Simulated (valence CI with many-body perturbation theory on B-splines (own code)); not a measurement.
## Lv103+ in three bases

Calculated by valence CI with perturbative core correlation (CI+MBPT): three valence electrons over a frozen Dirac-Fock core [Ne], radial functions for each j: 9 s, 9 p, 8 d, 6 f, 3 g, 1 h, with the one-electron correlation potential Σ1, the two-electron term Σ2, the three-electron term Σ3, Breit, model QED; selected CI, second order for the rest, scaled by the run's own slope (own B-spline code, finite nucleus).

The last digits are not significant, and no measured levels were compared; by estimate large intervals hold to a few tenths of a per cent, small ones and those within an open d or f shell to about a per cent. The start configuration was taken from a lighter ion of the sequence.

The reference run has the lowest level (3s^2 3p1/2) J=1/2 and an ionisation energy of 21684.2 eV. Its largest variational space holds 8808 state functions.

Levels are named by their leading jj configuration (3d3/2^4 stands for four electrons in 3d with j = 3/2), which in mixed levels can hold well under half, so a name can repeat and another be missing. Letters in brackets count levels of one name in rising energy.

Changed runs:
A. basis 6 s, 6 p, 5 d, 3 f, 1 g
B. basis 5 s, 5 p, 4 d, 2 f

Excitation energies of the reference run in × 10³ cm⁻¹, and shifts in cm⁻¹:

```
                     Level  Reference       A       B
        (3s 3p1/2^2) J=1/2     2651.5     -87    -196
        (3s^2 3p3/2) J=3/2      30019     +79     -46
(3s 3p1/2 3p3/2) J=3/2 [a]      32169    -106    -689
    (3s 3p1/2 3p3/2) J=5/2      32437    +262     +85
(3s 3p1/2 3p3/2) J=3/2 [b]      32673    +151     -39
    (3s 3p1/2 3p3/2) J=1/2      32873    +191    +128
        (3s^2 3d3/2) J=3/2      33450    +398    +956
(3s 3p1/2 3d3/2) J=3/2 [a]      35123     -55    -576
     (3p1/2^2 3p3/2) J=3/2      35393     +33    -209
    (3s 3p1/2 3d3/2) J=5/2      35436    +358    +316
    (3s 3p1/2 3d3/2) J=1/2      35898    +430    +628
(3s 3p1/2 3d3/2) J=3/2 [b]      36090    +410    +971
    Ionisation energy (eV)    21684.2  -0.012  -0.087
```

Timing: 3 timed runs behind this needed 13 to 26 s of wall time each, on one thread of Arm Neoverse N1. The hosts were shared with other jobs.
